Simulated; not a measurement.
Reactions of C₂H₉AlOSi, SMILES `C[CH2][AlH][O][SiH3]`.

Program: an electronic-structure code. Geometries: PBE0-D4/def2-TZVP. ΔE: electronic, gas phase. CBS: MP2 limit from def2 TZ/QZ plus the TZ coupled-cluster correction, frozen cores. This one scheme is used for every species. Elements past krypton have def2 core potentials. For In outer-core shells are correlated without core-valence functions, which leaves a few kJ/mol of doubt a bond. One conformer a species, not always the lowest.

Problem. Order these by ΔE at CCSD(T)/CBS, lowest first. (Best estimate.)
A. `C[CH2][AlH][O][SiH3]` + H₂O → `C[CH2][AlH][OH]` + silanol
B. `C[CH2][AlH][O][SiH3]` + `N#CO` → `CCOC#N` + `[AlH2][O][SiH3]`
C. `C[CH2][AlH][O][SiH3]` + `C=CCF` → `[F][AlH][O][SiH3]` + `C=CCCC`
D. `C[CH2][AlH][O][SiH3]` + `[CH3][InH][O][SiH3]` → `C[CH2][AlH][CH3]` + `[SiH3][O][InH][O][SiH3]`
E. `C[CH2][AlH][O][SiH3]` + `FCCCl` → `F[CH2][AlH][O][SiH3]` + `CCCCl`

Solution. C (-253.2 kJ/mol), E (+17.1 kJ/mol), A (+28.5 kJ/mol), B (+52.2 kJ/mol), D (+102.9 kJ/mol).

Largest T1 diagnostic: 0.015, for `[SiH3][O][InH][O][SiH3]`.

Wall-clock times of runs on species here: PBE0-D4/def2-TZVP vibrational analysis (13 runs), 0.8 s to 8 min each. They ran on 2 to 4 threads of various AMD EPYC, Arm Neoverse and Intel Xeon processors (where recorded), plus one NVIDIA H100 GPU for 2 of the runs. Some shared hosts and GPUs; development build.
